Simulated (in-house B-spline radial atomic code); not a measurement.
Response and correlation of Ra IX (Ra8+)

Closed shell [Xe] 4f14 5d10 6s2. Computed with an all-electron radial atomic-structure program (B-spline basis): Dirac-Hartree-Fock, relativistic RPA (time-dependent Dirac-Hartree-Fock) for the response and second-order many-body perturbation theory for correlation, no-pair Dirac-Coulomb Hamiltonian, finite nucleus.

```
multipole (bohr³, bohr⁵, bohr⁷)  uncoupled  coupled RPA
                         dipole     4.0876       3.5913
                     quadrupole     3.8756       4.3784
                       octupole     12.771            ?
```

What is the coupled octupole polarisability?

15.399 atomic units, +21 % against the uncoupled value.

Which subshells carry the dipole polarisability?

6s1/2 83.1 %, 5d5/2 10.4 %, 5d3/2 6.5 %.

What does the dipole shielding factor come to?

The dipole shielding factor is 0.906, against the exact N/Z = 80/88 = 0.909 of the non-relativistic theorem.

Dipole polarisability at imaginary frequency:

```json
{"u (Eh)": "0", "α(iu) (bohr³)": "3.591"}
{"u (Eh)": "1.35", "α(iu) (bohr³)": "1.737"}
{"u (Eh)": "4.05", "α(iu) (bohr³)": "0.6574"}
{"u (Eh)": "8.1", "α(iu) (bohr³)": "0.266"}
{"u (Eh)": "13.5", "α(iu) (bohr³)": "0.1263"}
{"u (Eh)": "27", "α(iu) (bohr³)": "0.04489"}
{"u (Eh)": "54", "α(iu) (bohr³)": "0.01484"}
{"u (Eh)": "135", "α(iu) (bohr³)": "0.002922"}
```

What dispersion coefficients follow for two such ions (the dispersion part alone)?

C6 = (3/π)∫α(iu)²du = 13.65 hartree·bohr⁶ and C8 = 105.4 hartree·bohr⁸.

Lowest J = 1 odd-parity excitations:

```csv
energy (eV),oscillator strength,leading channel,weight
14.329,0.144,6s1/2 → p1/2,0.954
25.696,1.65,6s1/2 → p3/2,0.929
63.908,0.116,6s1/2 → p1/2,0.974
65.368,0.196,5d3/2 → p1/2,0.913
67.329,0.186,6s1/2 → p3/2,0.925
68.415,0.747,5d5/2 → p3/2,0.858
73.905,0.135,5d3/2 → p3/2,0.962
79.14,0.0145,5d5/2 → f5/2,0.782
```

For an outer ns² shell RPA puts the lowest triplet far too low, and second order misses the ns²-np² near-degeneracy.

Second-order correlation energy by the highest angular momentum of the excited pair (hartree): s -0.03594, p -0.3213, d -0.812, f -1.854, g -1.546, h -0.5611, i -0.259, k -0.1306.

What is the second-order correlation energy at the partial-wave limit?

The listed waves sum to -5.52 hartree; extrapolating the increments as (l + 1/2)⁻⁴ gives -5.7868 hartree, -1.97 eV per electron.

Cost: the run behind this needed 15 s (wall time) on one thread (processor not recorded).
